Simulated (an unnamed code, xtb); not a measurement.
**Isomers of C4HClN2O in order of energy**

8 gas-phase structures of C4HClN2O, from a drawn sample of its isomers (lower ones may exist). Each was relaxed with GFN2-xTB:

A. `N#Cc1cnc(Cl)o1`, a singlet
B. `N#Cc1ncc(Cl)o1`, a singlet
C. `N#Cc1cc(Cl)no1`, a singlet
D. `N#Cc1conc1Cl`, a singlet
E. `N#Cc1nc(Cl)co1`, a singlet
F. `N#Cc1cnoc1Cl`, a singlet
G. `N#Cc1oncc1Cl`, a singlet
H. `N#Cc1cc(Cl)on1`, a singlet

Problem. Which do you expect lowest at r2SCAN-D4/def2-SVP, and how would the others follow?

Solution. Calculated order at r2SCAN-D4/def2-SVP: A (0.000), E (0.117), B (0.136), F (1.034), D (1.058), H (1.163), C (1.168), G (1.220) eV. Less than 1 kcal/mol parts E and B; F and D; H and C, so the order within those pairs means little.

Energies above the lowest of each column, in eV; the last columns are at B3LYP-D3(BJ)/def2-SVP geometries and were run for some of them only (a dash: not run or not comparable):

```csv
structure,GFN2-xTB,HF/STO-3G,r2SCAN-D4/def2-SVP,B3LYP-D3(BJ)/def2-SVP,CCSD(T)/def2-SVP + ΔMP2/def2-TZVPP
A,0.000,0.000,0.000,0.000,0.000
E,0.091,0.012,0.117,0.108,0.102
B,0.117,0.040,0.136,0.136,0.127
F,1.156,0.484,1.034,–,–
D,1.123,0.483,1.058,–,–
H,1.243,0.538,1.163,–,–
C,1.204,0.554,1.168,–,–
G,1.210,0.591,1.220,–,–
```

Every level run on A puts it lowest or level with the lowest. Frequencies (GFN2-xTB) were run for A, B, E alone. ΔMP2 is the change of the MP2 energy from the smaller to the larger basis.

Over these structures GFN2-xTB departs from r2SCAN-D4/def2-SVP by 0.045 eV on average once a common shift is removed. The r2SCAN-D4/def2-SVP energy: about 2.4 s on a shared host (unnamed code, xtb 6.7.1).

Hardware used for the timed runs behind this: 2 threads of Arm Neoverse V2. The machines were shared with other jobs. The unnamed code was a development build.
